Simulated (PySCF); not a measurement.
# Unknowns

Theory: GFN2-xTB structure, NMR shieldings at PBE0/pcSseg-1/GIAO, in PySCF 2.14 (a single conformation, isolated molecule, non-relativistic, equivalent nuclei averaged).

Shifts are taken against calculated references (same method and geometry level): $^{1}$H (σref 31.72) and $^{13}$C (σref 186.93) vs TMS. Where no couplings were computed, multiplicities follow the n + 1 count of equivalent neighbours, and m marks all less simple cases (inequivalent or close neighbours, rings, F or P nearby). Acid and N–H amide carbonyl carbons lie up to 10 ppm further downfield in solution (hydrogen bonding). Shifts are as computed. Against solution values, carbons near 30 ppm lie about +3 ppm off and those near 130 ppm about +5 ppm (rms about the fit 2.1 ppm; single classes can miss by 10 ppm). Of 1328 compounds with measured shifts, 309 miss one by over three times the rms of a fit or turn the order of signals round; such compounds aren't used in these exercises. Signals without a measured value on file couldn't be tested in this way; 1H shifts scatter by 0.2 ppm about their fit, and single ones miss by 0.5 ppm. OH and NH positions are gas-phase values without hydrogen bonding to other molecules.

Question: C₅H₈N₂O. $^{1}$H NMR (300 MHz, computed): δ 5.43 (br, 1H), 3.16 (d, 3H), 3.04 (q, 1H), 1.56 (d, 3H). $^{13}$C{$^{1}$H} NMR (computed): δ 168.3 (C), 125.9 (C), 34.6 (CH), 27.2 (CH3), 21.7 (CH3). Give a structure.

Answer: `InChI=1S/C5H8N2O/c1-4(3-6)5(8)7-2/h4H,1-2H3,(H,7,8)/t4-/m1/s1`. Rings plus π bonds: 3 (no ring in the answer). 5 carbon signals for 5 carbons: no two carbons are equivalent. Carbon types of the structure: 2 × C, 1 × CH, 2 × CH3, leaving 1 H on heteroatoms. δC 168.3: amide carbonyl carbon; lone-pair donation from the attached heteroatom keeps it upfield of a ketone carbonyl. δC 125.9: nitrile carbon; C≡N carbons fall here, among the sp2 signals but without a proton. δC 34.6: sp3 CH α to a carbonyl; the adjacent C=O deshields it moderately. δH 3.16: hydrogen on a methyl carbon bonded to N; its carbon carries N, which withdraws density.

This is the structure that produced the data.

Question: C₅H₈O. $^{1}$H NMR (400 MHz, computed): δ 6.57 (m, 1H), 6.12 (m, 1H), 5.81 (m, 1H), 5.48 (m, 1H), 5.46 (m, 1H), 4.88 (d, 2H), 0.32 (br s, 1H). $^{13}$C{$^{1}$H} NMR (computed): δ 144.8 (CH), 139.8 (CH), 135.5 (CH), 125.7 (CH2), 65.8 (CH2). Give a structure.

Answer: `C(=C/C=C)/CO`. The formula gives 2 degrees of unsaturation (no ring in the answer). 5 carbon signals for 5 carbons: no two carbons are equivalent. Carbon types of the structure: 3 × CH, 2 × CH2, leaving 1 H on heteroatoms. δC 144.8, 139.8, 135.5: alkene CH; as expected for a trigonal carbon in a double bond. δC 125.7: terminal =CH2 carbon; an sp2 carbon of a C=C bond. δC 65.8: allylic sp3 CH2 bonded to O; pulled downfield by the heteroatom. δH 6.57, 6.12, 5.81: hydrogen on an alkene CH; olefinic region.

The shifts were computed for this structure.

Of two timed runs behind this (PBE0/pcSseg-1 NMR shielding; inputs of 14 to 16 atoms), the shorter took 12 s of wall time and the longer 35 s, on one thread of Intel Xeon Platinum 8488C (where recorded). Some hosts were shared with other jobs, which can slow a run.
